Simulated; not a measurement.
System: C6H11S (charge 0, doublet). It need not be the lowest isomer of its formula. SMILES: C1C(S)C[CH]CC1
Structure (B3LYP-D3(BJ)/def2-TZVP minimum search):
```
C
H 1 1.0937
C 1 1.5279 2 108.73
H 3 1.0908 1 109.66 2 60.33
H 3 1.0960 4 106.78 1 -117.67
C 3 1.5306 4 110.64 5 -119.24
H 6 1.0925 3 109.97 4 58.81
H 6 1.0943 7 106.92 3 118.34
C 6 1.5372 7 110.11 8 118.40
H 9 1.0917 6 110.58 7 -64.34
H 9 1.1041 10 106.01 6 -116.62
C 9 1.4876 10 111.02 11 -119.00
H 12 1.0818 9 120.42 10 21.48
C 12 1.4891 13 119.81 9 -168.73
H 14 1.0902 12 111.65 13 -21.10
H 14 1.1036 15 106.10 12 -119.87
S 1 1.8314 2 102.77 3 119.82
H 17 1.3445 1 96.48 2 179.68
```
Charge 0, spin multiplicity 2.

Quantity: atomisation energy (electronic, to ground-state atoms), in kcal/mol. Cores are frozen in the correlated levels unless marked. Open shells are spin-unrestricted. Spin-orbit coupling is left out. No relativistic terms. The coupled-cluster limit lacks core correlation, which all-electron functionals hold. CBS marks a two-point X^-3 extrapolation of the correlation energy; Hartree-Fock from the larger set. [CCSD(T)-MP2]/basis is that difference in the basis named.

```csv
level,program,atomisation energy (kcal/mol)
PBE-D3(BJ)/def2-TZVPD,unnamed code + dftd3,1759.9
PBE-D4/def2-TZVPD,unnamed code + dftd4,1759.4
BLYP-D3(BJ)/def2-TZVPD,unnamed code + dftd3,(withheld)
revPBE-D4/def2-TZVPD,unnamed code + dftd4,1722.3
r2SCAN-D4/def2-TZVPD,unnamed code + dftd4,1727.3
PBE0-D4/def2-TZVP,unnamed code + dftd4,1738.5
PBE0/def2-TZVP,unnamed code,1729.1
BHLYP-D3(BJ)/def2-TZVPD,unnamed code + dftd3,1680.1
BHLYP/def2-TZVPD,unnamed code,1665.1
r2SCANh-D4/def2-TZVPD,unnamed code + dftd4,1720.8
CAM-B3LYP-D4/def2-TZVPD,unnamed code + dftd4,1723.7
LC-wPBE-D4/def2-TZVPD,unnamed code + dftd4,1732.7
LC-wPBE/def2-TZVPD,unnamed code,1720.5
B2GP-PLYP-D4/def2-TZVPD,unnamed code + dftd4,1696.5
RPA@PBE/cc-pV(T+d)Z,unnamed code,1604.7
RPA@PBE/cc-pV(Q+d)Z,unnamed code,1623.4
SCS-MP2/cc-pV(T+d)Z,unnamed code,1688.1
"RI-MP2/CBS(cc-pV(T+d)Z,cc-pV(Q+d)Z)+[CCSD(T)-MP2]/cc-pV(T+d)Z",unnamed code,1717.0
```

Task: Complete the blanks.

Result: 
- BLYP-D3(BJ)/def2-TZVPD, atomisation energy (kcal/mol): 1707.0
